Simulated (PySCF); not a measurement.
C2H4NO (SMILES [CH2]C(N)=O), doublet, geometry from GFN2-xTB; PySCF with B3LYP/6-31G, TDA.

A correct input:

The PySCF input:
```python
from pyscf import gto, scf, dft, tdscf

mol = gto.M(
    atom='''
O     0.26454729    1.29773969    0.28038356
C    -0.00493724    0.12821280    0.02873673
N     0.98714613   -0.78717018   -0.20832170
C    -1.33891368   -0.38189073   -0.04047884
H     0.79601498   -1.74930651   -0.41636310
H    -1.54281494   -1.41283947   -0.26342944
H    -2.15856718    0.28838609    0.13621077
H     1.94207144   -0.47589881   -0.17078220
''',
    basis='6-31g',
    spin=1,
    verbose=4,
)

mf = dft.UKS(mol)
mf.xc = 'b3lyp'
mf.kernel()
td = mf.TDA()
td.nstates = 5
td.kernel()
td.analyze()
```

It converges to -208.48622 Eh.

Edit:
```diff
 td.nstates = 5
+td.max_cycle = 1
 td.kernel()
```

### Question
What does the program do after this edit?

### Answer
td.max_cycle is too small. The run doesn't converge: `TD-SCF states [0, 1, 2, 3, 4] not converged.`.

Edit:
```diff
 mf.xc = 'b3lyp'
+mf.max_cycle = 2
 mf.kernel()
```

### Question
Predict the outcome of the edited job.

### Answer
The response ran on an unconverged SCF. The run doesn't converge: `WARN: Ground state SCF is not converged`.

Edit:
```diff
 td.nstates = 5
+td.analyze()
 td.kernel()
-td.analyze()
```

### Question
Predict the outcome of the edited job.

### Answer
td.analyze() was called ahead of td.kernel(). The run stops with an error: `TypeError: unsupported operand type(s) for *: 'NoneType' and 'float'`.
